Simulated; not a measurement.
Born–Oppenheimer molecular dynamics of AlBrF₂H₂ (6 atoms, charge 0, multiplicity 1). It starts at the highest image of a converged band, a first-order saddle point between two minima.

Computed with an electronic-structure code, RKS LDA/def2-mTZVP.

| Item | Value |
| --- | --- |
| ensemble | NVE (velocity Verlet) |
| time step | 0.5 fs |
| steps asked | 200 |
| starting velocities drawn for | 300 K |
| seed | 7839 |

Frames 0.5 fs apart, positions in Å, forces in eV/Å.

Velocities at 65 fs (Å/ps):

```
Al 0.74 -8.88 -7.20
H 4.60 46.36 -2.24
F -8.06 -2.06 9.07
F 7.50 -0.11 6.71
Br -0.17 2.10 -1.30
H -0.12 65.72 0.92
```

```xyz
6
Properties=species:S:1:pos:R:3:forces:R:3 time_fs=65 energy_less_start_eV=-0.641 T=1542
Al 0.055 -0.653 -0.111 -1.19 3.35 -1.56
H -0.038 1.584 1.770 0.31 -0.78 1.91
F 1.246 0.397 -0.585 -0.02 -0.65 0.27
F -1.411 0.074 -0.552 1.00 -0.91 0.46
Br 0.198 -2.470 0.929 0.21 -1.71 0.93
H 0.087 1.279 2.563 -0.31 0.70 -2.01
6
Properties=species:S:1:pos:R:3:forces:R:3 time_fs=65.5 energy_less_start_eV=-0.649 T=1557
Al 0.056 -0.657 -0.115 -1.21 3.35 -1.53
H -0.035 1.606 1.771 0.29 -0.71 1.80
F 1.242 0.396 -0.580 0.06 -0.60 0.23
F -1.407 0.074 -0.548 0.93 -0.89 0.43
Br 0.198 -2.469 0.928 0.22 -1.78 0.96
H 0.087 1.312 2.561 -0.29 0.63 -1.89
6
Properties=species:S:1:pos:R:3:forces:R:3 time_fs=66 energy_less_start_eV=-0.674 T=1603
Al 0.056 -0.661 -0.118 -1.22 3.33 -1.50
H -0.032 1.627 1.777 0.24 -0.58 1.51
F 1.238 0.395 -0.576 0.14 -0.54 0.20
F -1.403 0.074 -0.545 0.85 -0.87 0.40
Br 0.198 -2.468 0.928 0.22 -1.84 1.00
H 0.086 1.348 2.555 -0.24 0.51 -1.60
6
Properties=species:S:1:pos:R:3:forces:R:3 time_fs=66.5 energy_less_start_eV=-0.703 T=1658
Al 0.056 -0.665 -0.122 -1.22 3.29 -1.47
H -0.028 1.646 1.786 0.16 -0.39 1.01
F 1.234 0.394 -0.571 0.23 -0.48 0.16
F -1.399 0.073 -0.542 0.77 -0.85 0.36
Br 0.198 -2.467 0.927 0.23 -1.89 1.02
H 0.084 1.384 2.545 -0.16 0.32 -1.09
6
Properties=species:S:1:pos:R:3:forces:R:3 time_fs=67 energy_less_start_eV=-0.721 T=1690
Al 0.056 -0.668 -0.126 -1.22 3.23 -1.42
H -0.024 1.664 1.798 0.05 -0.13 0.28
F 1.230 0.393 -0.566 0.32 -0.42 0.12
F -1.395 0.073 -0.538 0.67 -0.82 0.33
Br 0.197 -2.466 0.926 0.23 -1.93 1.05
H 0.082 1.421 2.532 -0.05 0.06 -0.36
6
Properties=species:S:1:pos:R:3:forces:R:3 time_fs=67.5 energy_less_start_eV=-0.712 T=1672
Al 0.056 -0.671 -0.131 -1.22 3.16 -1.37
H -0.019 1.682 1.810 -0.08 0.17 -0.66
F 1.226 0.391 -0.562 0.42 -0.35 0.08
F -1.391 0.072 -0.534 0.57 -0.78 0.29
Br 0.197 -2.466 0.926 0.23 -1.96 1.06
H 0.080 1.459 2.518 0.08 -0.24 0.59
6
Properties=species:S:1:pos:R:3:forces:R:3 time_fs=68 energy_less_start_eV=-0.675 T=1603
Al 0.056 -0.674 -0.135 -1.21 3.06 -1.31
H -0.015 1.700 1.820 -0.22 0.47 -1.69
F 1.222 0.390 -0.557 0.52 -0.27 0.04
F -1.386 0.072 -0.531 0.46 -0.74 0.25
Br 0.197 -2.465 0.925 0.24 -1.99 1.08
H 0.078 1.496 2.506 0.22 -0.53 1.62
6
Properties=species:S:1:pos:R:3:forces:R:3 time_fs=68.5 energy_less_start_eV=-0.629 T=1518
Al 0.055 -0.676 -0.139 -1.19 2.95 -1.24
H -0.011 1.720 1.827 -0.32 0.68 -2.52
F 1.218 0.388 -0.552 0.62 -0.19 0.00
F -1.382 0.071 -0.527 0.33 -0.69 0.20
Br 0.197 -2.464 0.925 0.24 -2.01 1.09
H 0.076 1.531 2.497 0.32 -0.74 2.47
6
Properties=species:S:1:pos:R:3:forces:R:3 time_fs=69 energy_less_start_eV=-0.607 T=1477
Al 0.055 -0.679 -0.144 -1.16 2.83 -1.16
H -0.008 1.741 1.827 -0.35 0.72 -2.85
F 1.214 0.387 -0.548 0.72 -0.11 -0.04
F -1.378 0.070 -0.524 0.20 -0.64 0.16
Br 0.197 -2.464 0.925 0.24 -2.03 1.09
H 0.076 1.565 2.494 0.35 -0.78 2.79
6
Properties=species:S:1:pos:R:3:forces:R:3 time_fs=69.5 energy_less_start_eV=-0.623 T=1507
Al 0.054 -0.681 -0.148 -1.13 2.69 -1.07
H -0.006 1.764 1.821 -0.30 0.59 -2.50
F 1.211 0.386 -0.543 0.83 -0.03 -0.08
F -1.373 0.069 -0.520 0.06 -0.58 0.11
Br 0.197 -2.463 0.924 0.24 -2.03 1.09
H 0.076 1.597 2.499 0.30 -0.64 2.45
6
Properties=species:S:1:pos:R:3:forces:R:3 time_fs=70 energy_less_start_eV=-0.661 T=1575
Al 0.054 -0.683 -0.153 -1.09 2.53 -0.98
H -0.005 1.788 1.809 -0.18 0.35 -1.65
F 1.207 0.384 -0.538 0.94 0.06 -0.12
F -1.369 0.068 -0.516 -0.09 -0.51 0.06
Br 0.197 -2.462 0.924 0.24 -2.03 1.09
H 0.077 1.627 2.509 0.18 -0.40 1.59
6
Properties=species:S:1:pos:R:3:forces:R:3 time_fs=70.5 energy_less_start_eV=-0.687 T=1623
Al 0.053 -0.684 -0.158 -1.04 2.36 -0.88
H -0.004 1.813 1.793 -0.06 0.10 -0.60
F 1.204 0.383 -0.534 1.05 0.15 -0.16
F -1.364 0.067 -0.512 -0.25 -0.44 0.01
Br 0.197 -2.462 0.923 0.24 -2.02 1.08
H 0.078 1.656 2.522 0.06 -0.15 0.54
```

Of the whole run (100 fs, mean temperature of the second half 1498 K): The conserved energy stayed within 0.45 meV per atom of its start (net change -0.41 meV per atom), so the integration is sound. The kinetic energy rose, since the run started high on the potential surface and went downhill. It ends in pieces (AlBrF2 + H2), so much of that is their flight and rotation, not heat. A run of 0.1 ps of so small a system gives no equilibrium averages. The orbitals stay closed-shell, which can raise the energy where a bond breaks towards radicals; this wasn't checked here.

Time of the run: 3.2 min on 2 threads of Arm Neoverse V2, with other jobs on the host, peak memory 0.13 GiB.
